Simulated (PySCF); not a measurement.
Isomers of C5H6F3P.

All values: CAM-B3LYP/def2-SVPD (PySCF) at GFN2-xTB geometries, gas phase, one conformer each. Core orbitals are frozen in the response; Δα² is half the sum of the squared differences of the principal polarisabilities.

(1) Rank by polarisability anisotropy Δα, lowest first.
A. `[CH3:1][CH2:2][C:3]1=[C:4]([C:5]([F:6])([F:7])[F:8])[PH:9]1` with C1–C2–C3–C4 -1°
B. `[F:1][C:2]([F:3])([F:4])[C:5]1=[CH:6][CH2:7][PH:8][CH2:9]1` with C5–C6–C7–P8 15°, C6–C7–P8–C9 -19°, C7–P8–C9–C5 19°, C2–C5–C9–P8 167°
C. `CC1=C(C(F)(F)F)P1C`
D. `[CH3:1]/[CH:2]=[CH:3]/[P:4]=[CH:5]/[C:6]([F:7])([F:8])[F:9]` with C2–C3–P4–C5 180°
E. `CC(C)=C=PC(F)(F)F`
F. `CC#CP(C)C(F)(F)F`

(2) Rank by HOMO–LUMO gap, highest first.
A. `[CH3:1][CH2:2][C:3]1=[C:4]([C:5]([F:6])([F:7])[F:8])[PH:9]1` with C1–C2–C3–C4 -1°
B. `CC#CP(C)C(F)(F)F`
C. `CC(C)=C=PC(F)(F)F`
D. `CC1=C(C(F)(F)F)P1C`
E. `[CH3:1]/[CH:2]=[CH:3]/[P:4]=[CH:5]/[C:6]([F:7])([F:8])[F:9]` with C2–C3–P4–C5 180°

(3) Rank by mean static polarisability, lowest first.
A. `CC1=C(C(F)(F)F)P1C`
B. `[CH3:1]/[CH:2]=[CH:3]/[P:4]=[CH:5]/[C:6]([F:7])([F:8])[F:9]` with C2–C3–P4–C5 180°
C. `P(=C=C(C)C)C(F)(F)F`
D. `[F:1][C:2]([F:3])([F:4])[C:5]1=[CH:6][CH2:7][PH:8][CH2:9]1` with C5–C6–C7–P8 15°, C6–C7–P8–C9 -19°, C7–P8–C9–C5 19°, C2–C5–C9–P8 167°
E. `CC#CP(C)C(F)(F)F`

## Answers

(1) C (3.14 Å³), B (3.62 Å³), A (4.09 Å³), F (6.51 Å³), E (9.00 Å³), D (11.57 Å³).

(2) B (9.18 eV), A (8.76 eV), D (8.62 eV), C (8.14 eV), E (7.32 eV).

(3) D (12.12 Å³), A (12.74 Å³), E (13.08 Å³), C (13.97 Å³), B (14.22 Å³).

All values together:

```
            SMILES  μ (D)  HOMO (eV)  LUMO (eV)  α (Å³)  Δα (Å³)
  FC(F)(F)C1=CCPC1   2.28      -8.77       0.45   12.12     3.62
CC1=C(C(F)(F)F)P1C   3.35      -8.34       0.28   12.74     3.14
C/C=C/P=C/C(F)(F)F   5.09      -8.65      -1.33   14.22    11.57
CCC1=C(C(F)(F)F)P1   3.28      -8.56       0.20   12.67     4.09
 CC(C)=C=PC(F)(F)F   3.85      -8.82      -0.68   13.97     9.00
  CC#CP(C)C(F)(F)F   3.18      -8.52       0.66   13.08     6.51
```

Conformers: `[F:1][C:2]([F:3])([F:4])[C:5]1=[CH:6][CH2:7][PH:8][CH2:9]1` with C5–C6–C7–P8 15°, C6–C7–P8–C9 -19°, C7–P8–C9–C5 19°, C2–C5–C9–P8 167°; `[CH3:1]/[CH:2]=[CH:3]/[P:4]=[CH:5]/[C:6]([F:7])([F:8])[F:9]` with C2–C3–P4–C5 180°; `[CH3:1][CH2:2][C:3]1=[C:4]([C:5]([F:6])([F:7])[F:8])[PH:9]1` with C1–C2–C3–C4 -1°.

Cost: 6 timed runs behind this (TDDFT CAM-B3LYP/def2-SVPD; inputs of 15 atoms) took 51 s to 2.5 min of wall time each (median 67 s), on one thread of Arm Neoverse V1 or Arm Neoverse V2 (where recorded). Some hosts were shared with other jobs, which can slow a run.
